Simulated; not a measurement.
A short molecular-dynamics run on Be(OMe)2 (C2H6BeO2).

```yaml
crystal:
  periodic: [false, false, false]
  atoms:
    - {symbol: Be, position_ang: [-0.000065, -0.015628, -0.011116]}
    - {symbol: O, position_ang: [0.052948, -0.827762, 1.125912]}
    - {symbol: C, position_ang: [0.105949, -1.604507, 2.258713]}
    - {symbol: H, position_ang: [-0.713680, -2.348041, 2.278542]}
    - {symbol: H, position_ang: [0.018572, -0.991300, 3.176050]}
    - {symbol: H, position_ang: [1.059827, -2.162189, 2.323198]}
    - {symbol: O, position_ang: [-0.053109, 0.793321, -1.150409]}
    - {symbol: C, position_ang: [-0.105933, 1.608838, -2.255632]}
    - {symbol: H, position_ang: [-1.054850, 2.177249, -2.295413]}
    - {symbol: H, position_ang: [-0.030516, 1.025276, -3.193060]}
    - {symbol: H, position_ang: [0.720856, 2.344734, -2.256794]}
basis:
  gaussian: {orbitals: "6-31G*"}
hamiltonian: {xc: {name: revPBE}}
md: {timestep: 0.5 fs, n_steps: 15, ensemble: nvt_nose_hoover, temperature: 1000, initial_velocities: maxwell_boltzmann, seed: 157}
scf: {omitted_lower_state_checks: [starts]}
```

```sh
$ dft run in.yaml --threads 4 --pin off --events-out ev --progress --plain --max-ram 3916MiB
```

```csv
step,time (fs),potential energy (eV),kinetic (eV),T (K),conserved (eV)
0,0.0,-6667.2981,1.1633,1000,-6666.1348
1,0.5,-6667.2786,1.1439,983,-6666.1347
2,1.0,-6667.2246,1.0903,937,-6666.1344
3,1.5,-6667.1417,1.0078,866,-6666.1338
4,2.0,-6667.0377,0.9044,777,-6666.1332
5,2.5,-6666.9223,0.7897,679,-6666.1326
6,3.0,-6666.8057,0.6737,579,-6666.1320
7,3.5,-6666.6971,0.5656,486,-6666.1315
8,4.0,-6666.6043,0.4732,407,-6666.1312
9,4.5,-6666.5325,0.4016,345,-6666.1310
10,5.0,-6666.4843,0.3535,304,-6666.1311
11,5.5,-6666.4595,0.3286,282,-6666.1312
12,6.0,-6666.4555,0.3244,279,-6666.1315
13,6.5,-6666.4685,0.3372,290,-6666.1317
14,7.0,-6666.4946,0.3633,312,-6666.1319
15,7.5,-6666.5313,0.4000,344,-6666.1320
```

Velocities are drawn at the set temperature; a run this short doesn't reach equilibrium.

The 6-31G sets use Cartesian d functions.

Frames (Å, forces in eV/Å):

```xyz
11
time=0.0 fs
Be    0.000   -0.016   -0.011    0.000    0.008    0.005
O     0.053   -0.828    1.126   -0.002    0.015   -0.048
C     0.106   -1.605    2.259    0.017   -0.240    0.353
H    -0.714   -2.348    2.279   -0.088   -0.077   -0.001
H     0.019   -0.991    3.176   -0.009    0.067    0.095
H     1.060   -2.162    2.323    0.102   -0.057    0.004
O    -0.053    0.793   -1.150    0.002   -0.040    0.030
C    -0.106    1.609   -2.256   -0.016    0.255   -0.343
H    -1.055    2.177   -2.295   -0.101    0.059   -0.001
H    -0.031    1.025   -3.193    0.008   -0.064   -0.097
H     0.721    2.345   -2.257    0.088    0.076    0.003
11
time=0.5 fs
Be    0.001   -0.017   -0.005   -0.026    0.268   -0.360
O     0.057   -0.829    1.128   -0.138    0.081   -0.075
C     0.099   -1.601    2.255    0.235   -0.758    0.652
H    -0.704   -2.376    2.287   -0.028    0.267   -0.056
H     0.050   -1.007    3.187   -0.213    0.161    0.024
H     1.052   -2.159    2.319    0.177   -0.106   -0.057
O    -0.056    0.799   -1.151    0.087   -0.337    0.447
C    -0.104    1.607   -2.256    0.101    0.367   -0.690
H    -1.063    2.157   -2.303   -0.043    0.168   -0.001
H    -0.029    1.021   -3.199    0.029   -0.025    0.052
H     0.731    2.349   -2.272   -0.182   -0.086    0.064
11
time=1.0 fs
Be    0.002   -0.018    0.001   -0.051    0.515   -0.705
O     0.061   -0.831    1.129   -0.268    0.155   -0.114
C     0.092   -1.598    2.251    0.456   -1.254    1.000
H    -0.694   -2.404    2.296    0.024    0.604   -0.115
H     0.081   -1.021    3.198   -0.406    0.229   -0.080
H     1.046   -2.157    2.315    0.242   -0.153   -0.117
O    -0.059    0.804   -1.152    0.170   -0.616    0.842
C    -0.103    1.604   -2.256    0.182    0.473   -1.028
H    -1.072    2.137   -2.311    0.028    0.267   -0.003
H    -0.028    1.017   -3.205    0.051    0.010    0.193
H     0.740    2.352   -2.286   -0.428   -0.231    0.128
11
time=1.5 fs
Be    0.003   -0.018    0.006   -0.075    0.743   -1.023
O     0.064   -0.833    1.131   -0.391    0.237   -0.167
C     0.085   -1.596    2.247    0.691   -1.712    1.383
H    -0.684   -2.430    2.304    0.057    0.917   -0.176
H     0.111   -1.036    3.209   -0.588    0.276   -0.212
H     1.039   -2.154    2.310    0.291   -0.196   -0.173
O    -0.061    0.809   -1.153    0.251   -0.872    1.209
C    -0.101    1.602   -2.256    0.218    0.566   -1.343
H    -1.080    2.118   -2.319    0.108    0.355   -0.005
H    -0.027    1.013   -3.211    0.074    0.037    0.315
H     0.749    2.356   -2.300   -0.638   -0.350    0.193
11
time=2.0 fs
Be    0.004   -0.019    0.012   -0.098    0.948   -1.308
O     0.068   -0.834    1.132   -0.506    0.326   -0.235
C     0.079   -1.593    2.244    0.950   -2.123    1.780
H    -0.674   -2.454    2.312    0.064    1.189   -0.237
H     0.140   -1.049    3.220   -0.758    0.306   -0.360
H     1.034   -2.153    2.305    0.323   -0.232   -0.220
O    -0.064    0.815   -1.154    0.328   -1.102    1.542
C    -0.099    1.600   -2.257    0.206    0.640   -1.626
H    -1.089    2.100   -2.327    0.195    0.432   -0.008
H    -0.026    1.009   -3.216    0.098    0.052    0.415
H     0.756    2.358   -2.314   -0.803   -0.436    0.257
11
time=2.5 fs
Be    0.005   -0.019    0.017   -0.119    1.126   -1.556
O     0.072   -0.836    1.134   -0.612    0.420   -0.313
C     0.072   -1.591    2.241    1.232   -2.479    2.168
H    -0.664   -2.476    2.319    0.042    1.411   -0.294
H     0.167   -1.062    3.230   -0.914    0.327   -0.511
H     1.029   -2.151    2.300    0.336   -0.261   -0.257
O    -0.067    0.820   -1.154    0.401   -1.301    1.836
C    -0.097    1.599   -2.258    0.149    0.690   -1.865
H    -1.096    2.083   -2.335    0.284    0.499   -0.012
H    -0.024    1.005   -3.220    0.121    0.055    0.487
H     0.761    2.359   -2.328   -0.919   -0.488    0.318
11
time=3.0 fs
Be    0.005   -0.019    0.021   -0.137    1.277   -1.764
O     0.075   -0.837    1.135   -0.709    0.517   -0.401
C     0.066   -1.590    2.238    1.534   -2.776    2.521
H    -0.654   -2.493    2.326   -0.010    1.576   -0.346
H     0.192   -1.074    3.238   -1.054    0.344   -0.650
H     1.025   -2.151    2.294    0.332   -0.281   -0.282
O    -0.069    0.824   -1.154    0.467   -1.465    2.086
C    -0.095    1.597   -2.260    0.050    0.712   -2.053
H    -1.103    2.067   -2.343    0.369    0.556   -0.016
H    -0.022    1.001   -3.222    0.143    0.044    0.531
H     0.763    2.360   -2.340   -0.986   -0.504    0.374
11
time=3.5 fs
Be    0.006   -0.019    0.025   -0.153    1.397   -1.930
O     0.079   -0.839    1.137   -0.797    0.614   -0.493
C     0.060   -1.589    2.236    1.851   -3.007    2.819
H    -0.644   -2.507    2.331   -0.090    1.681   -0.391
H     0.214   -1.085    3.245   -1.174    0.360   -0.766
H     1.021   -2.151    2.287    0.312   -0.295   -0.292
O    -0.072    0.829   -1.154    0.526   -1.594    2.290
C    -0.093    1.595   -2.262   -0.083    0.702   -2.184
H    -1.110    2.052   -2.351    0.446    0.605   -0.021
H    -0.020    0.997   -3.224    0.163    0.019    0.546
H     0.764    2.359   -2.352   -1.001   -0.482    0.423
11
time=4.0 fs
Be    0.007   -0.018    0.029   -0.167    1.486   -2.052
O     0.082   -0.840    1.138   -0.877    0.708   -0.585
C     0.054   -1.589    2.235    2.175   -3.169    3.044
H    -0.634   -2.517    2.336   -0.196    1.723   -0.426
H     0.233   -1.096    3.250   -1.273    0.378   -0.851
H     1.019   -2.152    2.279    0.279   -0.301   -0.288
O    -0.074    0.833   -1.153    0.577   -1.685    2.443
C    -0.091    1.594   -2.264   -0.244    0.658   -2.254
H    -1.115    2.039   -2.359    0.510    0.646   -0.026
H    -0.017    0.994   -3.224    0.182   -0.019    0.531
H     0.762    2.356   -2.362   -0.966   -0.425    0.464
11
time=4.5 fs
Be    0.008   -0.017    0.032   -0.178    1.542   -2.130
O     0.085   -0.841    1.139   -0.949    0.797   -0.673
C     0.049   -1.589    2.234    2.501   -3.256    3.183
H    -0.625   -2.523    2.340   -0.328    1.699   -0.451
H     0.250   -1.105    3.253   -1.347    0.400   -0.898
H     1.017   -2.153    2.271    0.235   -0.302   -0.268
O    -0.076    0.837   -1.152    0.619   -1.737    2.544
C    -0.090    1.593   -2.267   -0.429    0.576   -2.260
H    -1.119    2.027   -2.368    0.558    0.679   -0.031
H    -0.014    0.990   -3.223    0.198   -0.069    0.490
H     0.758    2.353   -2.372   -0.881   -0.331    0.495
11
time=5.0 fs
Be    0.009   -0.016    0.034   -0.186    1.567   -2.164
O     0.088   -0.842    1.140   -1.013    0.877   -0.752
C     0.045   -1.590    2.233    2.824   -3.261    3.226
H    -0.616   -2.525    2.343   -0.484    1.609   -0.464
H     0.263   -1.114    3.254   -1.394    0.427   -0.903
H     1.016   -2.155    2.262    0.185   -0.300   -0.235
O    -0.079    0.841   -1.151    0.653   -1.750    2.592
C    -0.088    1.592   -2.270   -0.632    0.456   -2.203
H    -1.121    2.017   -2.376    0.585    0.705   -0.036
H    -0.010    0.986   -3.221    0.212   -0.129    0.424
H     0.751    2.349   -2.380   -0.748   -0.202    0.515
11
time=5.5 fs
Be    0.009   -0.014    0.036   -0.191    1.560   -2.155
O     0.091   -0.843    1.141   -1.071    0.947   -0.819
C     0.041   -1.592    2.234    3.141   -3.183    3.167
H    -0.608   -2.523    2.344   -0.666    1.451   -0.463
H     0.273   -1.121    3.252   -1.415    0.459   -0.864
H     1.015   -2.158    2.253    0.128   -0.295   -0.188
O    -0.081    0.845   -1.149    0.676   -1.724    2.586
C    -0.086    1.591   -2.273   -0.846    0.298   -2.085
H    -1.122    2.008   -2.384    0.591    0.723   -0.042
H    -0.006    0.982   -3.217    0.224   -0.196    0.338
H     0.743    2.345   -2.387   -0.571   -0.041    0.524
11
time=6.0 fs
Be    0.010   -0.011    0.037   -0.194    1.523   -2.105
O     0.094   -0.844    1.142   -1.121    1.006   -0.872
C     0.037   -1.594    2.235    3.449   -3.022    3.006
H    -0.602   -2.518    2.345   -0.871    1.228   -0.449
H     0.279   -1.128    3.249   -1.408    0.498   -0.778
H     1.014   -2.162    2.243    0.069   -0.290   -0.129
O    -0.083    0.848   -1.147    0.690   -1.660    2.527
C    -0.085    1.590   -2.278   -1.063    0.106   -1.911
H    -1.122    2.002   -2.393    0.573    0.733   -0.048
H    -0.001    0.977   -3.213    0.233   -0.266    0.238
H     0.734    2.340   -2.393   -0.357    0.146    0.521
11
time=6.5 fs
Be    0.010   -0.009    0.038   -0.194    1.456   -2.015
O     0.096   -0.845    1.143   -1.164    1.053   -0.909
C     0.034   -1.597    2.236    3.742   -2.786    2.745
H    -0.598   -2.509    2.344   -1.095    0.946   -0.422
H     0.282   -1.133    3.244   -1.375    0.544   -0.646
H     1.014   -2.166    2.233    0.008   -0.285   -0.060
O    -0.085    0.851   -1.145    0.693   -1.561    2.417
C    -0.084    1.589   -2.282   -1.271   -0.113   -1.691
H    -1.120    1.997   -2.401    0.532    0.735   -0.055
H     0.004    0.972   -3.208    0.242   -0.335    0.129
H     0.723    2.336   -2.397   -0.118    0.348    0.508
11
time=7.0 fs
Be    0.011   -0.006    0.038   -0.192    1.361   -1.888
O     0.099   -0.845    1.144   -1.197    1.087   -0.930
C     0.032   -1.601    2.239    4.011   -2.492    2.390
H    -0.597   -2.499    2.343   -1.331    0.623   -0.384
H     0.282   -1.137    3.237   -1.316    0.597   -0.469
H     1.014   -2.171    2.223   -0.053   -0.280    0.016
O    -0.086    0.854   -1.142    0.687   -1.430    2.258
C    -0.083    1.588   -2.287   -1.454   -0.347   -1.437
H    -1.117    1.993   -2.410    0.469    0.728   -0.062
H     0.010    0.966   -3.203    0.248   -0.397    0.020
H     0.713    2.332   -2.401    0.128    0.549    0.486
11
time=7.5 fs
Be    0.011   -0.002    0.038   -0.186    1.241   -1.727
O     0.101   -0.846    1.144   -1.221    1.110   -0.937
C     0.031   -1.605    2.241    4.239   -2.169    1.955
H    -0.599   -2.486    2.340   -1.561    0.285   -0.338
H     0.279   -1.140    3.229   -1.233    0.657   -0.251
H     1.013   -2.177    2.212   -0.114   -0.277    0.099
O    -0.088    0.856   -1.139    0.669   -1.268    2.053
C    -0.082    1.586   -2.292   -1.591   -0.576   -1.163
H    -1.113    1.992   -2.419    0.385    0.712   -0.069
H     0.016    0.959   -3.198    0.252   -0.445   -0.080
H     0.702    2.330   -2.403    0.360    0.730    0.460
```

Run time 12 s (4 threads of Arm Neoverse V1 on a shared host).
